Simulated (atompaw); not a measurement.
**Building the PAW (atompaw) potential for oxygen (PBE, scalar-relativistic).**

atompaw 4.2.0.5 input, output lines left out:

```
O 8
GGA-PBE scalarrelativistic loggrid 1500 logderivrange -6 5 276
2 2 0 0 0 0
2 1 2
0 0 0
c
v
v
2
0.95 0.90 0.80 0.55
y
-2.35
n
y
-1.9
n
y
0.15
y
1.65
n
custom rrkj vanderbiltortho sinc
3 1 vpsmatchnc
0.35
0.95
0.95
0.95
0.95
0.95
```

All-electron outer shells of the reference configuration (PBE, scalar-relativistic, ld1.x):

```tsv
shell	level (eV)	outermost node (bohr)	outermost maximum (bohr)
2s	-58.35	0.27	0.84
2p	-43.24	–	0.75
```

**Question.** Is a potential produced?

**Answer.** No. atompaw 4.2.0.5 stopped with "atompaw: The overlap operator has at least one negative eigenvalue!": the overlap operator built from these waves and projectors is not positive definite.

The atompaw run behind this lasted 0.32 s of wall time on one thread (processor not recorded).
